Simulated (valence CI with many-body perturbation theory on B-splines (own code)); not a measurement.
Values are calculated unless marked as measured or tabulated.
**Energy levels of Bh42+**

Level of theory: valence CI with perturbative core correlation (CI+MBPT): five valence electrons over a frozen Dirac-Fock core [Kr] 4d10 4f14, a basis of 11 s, 11 p, 10 d, 8 f, 5 g, 2 h functions for each j, with the one-electron correlation potential Σ1 (screened to all orders), the two-electron term Σ2, the three-electron term Σ3, Breit, model QED; selected single and double excitations, second order for the rest, scaled by the run's own slope (own B-spline code, finite nucleus).

No measured spectrum was set against this ion. As an estimate, large intervals hold to a few tenths of a per cent, small ones and those within an open d or f shell to about a per cent. The list stops below the first excitations out of the core. The start configuration was taken from a lighter ion of the sequence.

Levels 1 to 9 of 9, with energies above the lowest level, (5s^2 5p1/2^2 5p3/2) J=3/2. "Leading %" is the weight of the configuration and term that name the level; weights of strongly mixed levels are sums over their largest components and can fall short. In the jj column 3d3/2^4 stands for four electrons in 3d with j = 3/2.

```
No.  Configuration  Term    J  E (cm⁻¹)  Leading %  Second component                  Leading jj
  1         5s²5p³   ²P°  3/2         0         49   27 % 5s²5p³ ²D°  5s^2 5p1/2^2 5p3/2 (100 %)
  2       5s²5p²5d    ²D  3/2   1234200         42  33 % 5s²5p²5d ⁴F  5s^2 5p1/2^2 5d3/2 (100 %)
  3         5s²5p³   ⁴S°  3/2   1535700         55   44 % 5s²5p³ ²D°  5s^2 5p1/2 5p3/2^2 (100 %)
  4       5s²5p²5d    ²D  5/2   1551900         35  19 % 5s²5p²5d ⁴D   5s^2 5p1/2^2 5d5/2 (99 %)
  5         5s²5p³   ²D°  5/2   1569100        100                    5s^2 5p1/2 5p3/2^2 (100 %)
  6         5s²5p³   ²P°  1/2   1614700         99                     5s^2 5p1/2 5p3/2^2 (99 %)
  7          5s5p⁴    ⁴P  5/2   2351100         68     30 % 5s5p⁴ ²D   5s 5p1/2^2 5p3/2^2 (97 %)
  8          5s5p⁴    ²S  1/2   2449300         62     25 % 5s5p⁴ ⁴P   5s 5p1/2^2 5p3/2^2 (96 %)
  9          5s5p⁴    ²P  3/2   2456600         48     33 % 5s5p⁴ ²D   5s 5p1/2^2 5p3/2^2 (94 %)
```

The ionisation energy to 5s²5p² ³P0 of the next ion comes out as 1645.5 eV. All 9 levels together are meant to be complete up to 2612700 cm⁻¹.

The run behind this needed 2 min of wall time on one thread of Arm Neoverse V2. The host was shared with other jobs, which can slow a run.
